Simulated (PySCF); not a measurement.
Consider `FC(F)(F)CN[SiH3]` (C2H6F3NSi). Non-hydrogen atoms are numbered in `[F:1][C:2]([F:3])([F:4])[CH2:5][NH:6][SiH3:7]`.

These are calculated values, PBE0-D3(BJ)/def2-TZVP in PySCF (grid level 2) at geometries from PBE0-D3(BJ)/def2-SVP. Thermal corrections: GFN2-xTB frequencies, unscaled, ideal gas at 298.15 K and 1 bar, quasi-RRHO entropy. These were taken at the GFN2-xTB minima.

Q: Rank these bonds by dissociation enthalpy, weakest first.
A. Si7–H
B. N6–H
C. N6–Si7
D. F1–C2

A: A (362 kJ/mol), C (394 kJ/mol), B (423 kJ/mol), D (520 kJ/mol).

Not ranked, since the method can't order them against a listed neighbour: C5–H (370 kJ/mol), C2–C5 (370 kJ/mol).

Q: For Si7–H, what are ΔE (electronic) and ΔG(298 K) of the homolysis?

A: ΔE = 379 and ΔG = 327 kJ/mol, beside ΔH = 362 kJ/mol. The radicals are `FC(F)(F)CN[SiH2]` and H•.

Known limits: the order of Si7–H and C5–H, of C5–H and C2–C5 is undecided: the gaps lie inside the method's error (some 10 kJ/mol, one structure a species).

Timing: the PySCF run behind this (13 atoms in its input) took 17 min (wall time) on one thread of Intel Xeon at 2.7 GHz, with a peak memory of 0.68 GiB. The host was shared with other jobs.
